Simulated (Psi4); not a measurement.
C₂H₁₀Ga₂O₂, singlet, geometry from GFN2-xTB (such geometries of metal compounds can be far from the true shape). Base run: TPSS/STO-3G (Psi4 1.11).

The Psi4 input:
```
memory 2 GB

molecule mol {
0 1
  Ga    1.462777   -0.256891   -0.022862
  Ga   -1.467729    0.286402   -0.204175
  O     0.217631    1.252481    0.035270
  C     0.459174    2.637071    0.279719
  H     1.349725    2.746752    0.905953
  H     0.617188    3.166568   -0.664006
  H    -0.402555    3.071953    0.795050
  H     2.114698   -0.480519    1.359958
  H     2.228218   -0.292676   -1.362608
  O    -0.230896   -1.229889   -0.154595
  C    -0.492776   -2.631886   -0.123250
  H    -1.470697   -2.809697    0.334265
  H    -0.491921   -3.040316   -1.137712
  H     0.280252   -3.134184    0.466102
  H    -2.316579    0.341410    1.085653
  H    -2.030244    0.496666   -1.625967
}

set basis sto-3g
set reference rks

energy('tpss')
print_variables()
```

The base run was repeated with changes; each row names its change, and settings that it needs were set with it.

| change | basis functions | E (Eh) | dipole (D) | core-seconds (rough) |
|---|---|---|---|---|
| base | 66 | -4034.28042 | 0.54 | 30 |
| basis = 3-21G | 102 | -4062.33424 | 0.42 | 30 |
| basis = 6-31G | 114 | -4081.72741 | 0.41 | 40 |
| basis = def2-SV(P) | 140 | -4081.79441 | 0.35 | 40 |
| basis = cc-pVDZ | 160 | -4082.41276 | 0.35 | 60 |
| basis = pcseg-1 | 160 | -4081.99796 | 0.36 | 50 |
| basis = def2-SVP | 170 | -4081.81155 | 0.35 | 60 |
| basis = 6-31G** | 180 | -4081.91739 | 0.37 | 60 |
| basis = 6-311G** | 220 | -4082.45619 | 0.36 | 70 |
| basis = def2-SVPD | 242 | -4081.82729 | 0.32 | 100 |
| basis = aug-cc-pVDZ | 254 | -4082.42826 | 0.32 | 100 |
| basis = aug-pcseg-1 | 254 | -4082.00722 | 0.32 | 100 |
| basis = def2-TZVP | 280 | -4082.56043 | 0.32 | 100 |

Totals compare only among sets that treat the same electrons; sets with core potentials leave the core out.
